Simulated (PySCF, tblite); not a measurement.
C6H12BNS2.
Z-matrix (Å and degrees, GFN2-xTB geometry), rows numbered from 1:
```
C 
N   1  1.4277
C   2  1.2513  1  125.27
C   3  1.5170  2  130.14  1     0.26
C   4  1.5238  3  107.42  2    97.38
S   5  1.8397  4  114.15  3  -168.86
B   6  1.7898  5  106.49  4   -33.54
C   7  1.5842  6  116.94  5  -178.42
S   7  1.7896  6  126.09  5     2.27
C   4  1.5200  3  108.71  2  -141.50
H   1  1.0908  2  107.19  3  -120.67
H   1  1.0949  2  116.09  3     1.40
H   1  1.0909  2  107.35  3   124.23
H   3  1.0866  2  115.50  1   178.98
H   4  1.0951  3  110.26  2   -21.78
H   5  1.0909  4  110.86  3    69.51
H   5  1.0901  4  110.75  3   -51.33
H   8  1.0882  7  112.48  6   -27.53
H   8  1.0882  7  112.37  6  -150.03
H   8  1.0906  7  110.23  6    91.29
H  10  1.0902  4  110.55  3    51.68
H  10  1.0911  4  111.10  3   -69.43
```

Jobs on this species (22 atoms, 92 electrons) with PySCF (density fitting) and tblite. Hardware of each: one thread, Arm Neoverse N1 (aarch64), no GPU, on a shared host. Other jobs ran on the host; a repeat could differ by tens of per cent or more.

| level and settings | work | basis functions | SCF cycles | wall time |
| --- | --- | --- | --- | --- |
| PBE0/pcSseg-1 | shieldings, ring-centre shieldings, charges and field gradients, density and orbital grids written | 244 | ? | ? |
| GFN2-xTB | Hessian by finite differences | – | – | – |
| GFN2-xTB | L-BFGS relaxation | – | – | – |

Question: Fill in the missing figures.

Answer: 
- PBE0/pcSseg-1; shieldings, ring-centre shieldings, charges and field gradients, density and orbital grids written: 2.2 min, 14 SCF cycles
